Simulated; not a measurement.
Values are calculated unless marked as measured or tabulated.
Lr4+, configuration [Rn] 5f13. Code: a radial shooting solver on a logarithmic mesh with Libxc functionals. Model: Dirac Kohn-Sham, PBE, spin-unpolarised, spherical densities, point nucleus; open shells fill j = l - 1/2 first.

Unscreened Slater integrals over Kohn-Sham orbitals (cm^-1). Large and small components are both included.

integral          value
F0(5f7/2,5f7/2)  205950
F2(5f7/2,5f7/2)  102790
F4(5f7/2,5f7/2)   67427
F6(5f7/2,5f7/2)   49643
F0(5f7/2,5f5/2)  208750
F2(5f7/2,5f5/2)  104210
F4(5f7/2,5f5/2)   68395
G2(5f7/2,5f5/2)  104000
G4(5f7/2,5f5/2)   68282
G6(5f7/2,5f5/2)   50294
F0(5f7/2,6p3/2)  151550
F2(5f7/2,6p3/2)   62833
G2(5f7/2,6p3/2)   35802
G4(5f7/2,6p3/2)   27243
F0(5f7/2,6p1/2)  172190
G4(5f7/2,6p1/2)   40845
F0(5f5/2,5f5/2)  211660
F2(5f5/2,5f5/2)  105790
F4(5f5/2,5f5/2)   69492
F0(5f5/2,6p3/2)  152500
F2(5f5/2,6p3/2)   61957
G2(5f5/2,6p3/2)   33831
G4(5f5/2,6p3/2)   25973
F0(5f5/2,6p1/2)  173640
G2(5f5/2,6p1/2)   53691
F0(6p3/2,6p3/2)  130790
F2(6p3/2,6p3/2)   71934
F0(6p3/2,6p1/2)  140940
G2(6p3/2,6p1/2)   69674
F0(6p1/2,6p1/2)  155360

Time and hardware: the run behind this needed 0.2 s of wall time on one thread (processor not recorded).
